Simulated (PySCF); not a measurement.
**31P chemical shifts**

All values are calculated (PySCF): coordinates at the GFN2-xTB level, PBE0/pcSseg-1 with gauge-including orbitals. Relativity neglected, isolated molecule, equivalent nuclei averaged, one conformer.

Shieldings were converted by a linear fit to measured shifts: 31P (scatter 18.1 ppm rms vs H3PO4, solution or neat liquid). A few per cent of atoms miss by over 2 rms, more outside the fitted compound classes.

(1) Give the 31P shifts of `CCP(CC)CC(F)(F)F`.

(2) Order these by 31P shift, lowest first.
A. CC(=O)c1cpc(F)cc1C
B. C#CC#P
C. C=C[P@TB11](C)(C)(C)C(F)(F)F
D. C=CC1=C(C)P1C(F)(F)F
E. C[C@@H]1[C@H](F)C[P@]1(=O)CC#N
F. FC(F)(F)P1C=CCC=C1

Results:

(1) 
| compound | environment | δ (ppm) |
| --- | --- | --- |
| CCP(CC)CC(F)(F)F | phosphorus bonded to 3 C | -31.6 |

(2) D (-170.2 ppm, phosphorus bonded to 3 C, in a 3-membered ring), C (-99.5 ppm, phosphorus bonded to 5 C), F (-41.6 ppm, phosphorus bonded to 3 C, in a 6-membered ring), B (-26.2 ppm, phosphorus bonded to C), E (21.1 ppm, phosphorus bonded to 3 C, O, in a 4-membered ring), A (135.7 ppm, phosphorus bonded to 2 C, in a 6-membered ring).

Cost: 7 timed runs behind this (PBE0/pcSseg-1 NMR shielding; inputs of 5 to 22 atoms) took 12 s to 1.7 min of wall time each (median 66 s), on one thread of AMD EPYC 7R43 or Arm Neoverse V2 (where recorded). Some hosts were shared with other jobs, which can slow a run.
